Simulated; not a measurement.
Consider the cleavage of the B–Al bond: `[CH3][AlH][BH]N` + `[CH3][AlH][OH]` → `[CH3][AlH][O]BN` + `[CH3][AlH2]`.

Isolated molecules relaxed with PBE0-D4/def2-TZVP; ΔE leaves out vibrations. CCSD(T)/CBS adds triple-zeta CCSD(T) − MP2 to the extrapolated MP2 energy (def2 sets, frozen cores). This one scheme is used for every species. DFT in def2-TZVPP. Each species was taken in one conformer, which may not be the lowest.

CCSD(T)/CBS gives -35.8 kcal/mol.

Problem. Another level gave -35.9 kcal/mol. Which?
A. r2SCAN-D4/def2-TZVPP
B. PBE/def2-TZVPP
C. HF/def2-TZVPP
D. CCSD(T)/def2-TZVPP

Solution. D. CCSD(T)/def2-TZVPP -35.9, HF/def2-TZVPP -43.0, r2SCAN-D4 -36.9, PBE -32.9 kcal/mol.

Largest T1 diagnostic among the species: 0.012.

In def2-TZVPP, CCSD(T) changes the Hartree–Fock value by +7.2 kcal/mol (the triples alone add +0.9 kcal/mol) and MP2 changes it by +5.9 kcal/mol. From PBE to PBE0 (25 % exact exchange), in def2-TZVPP and without D4, ΔE moves by −1.8 kcal/mol.

CCSD(T)/CBS has its own doubt, a few kJ/mol and more with outer-core shells, so smaller differences from it don't rank the levels.

Wall-clock times of runs on species here (7 to 12 atoms): PBE0-D4/def2-TZVPP single point (4 runs), 1.2 to 6 s each; CCSD(T)/def2-TZVPP single point (4 runs), 6 s to 11 min each. They ran on 2 to 4 threads of Arm Neoverse N1 or Arm Neoverse V1 (where recorded). Some hosts were shared with other jobs. The program was a development build.
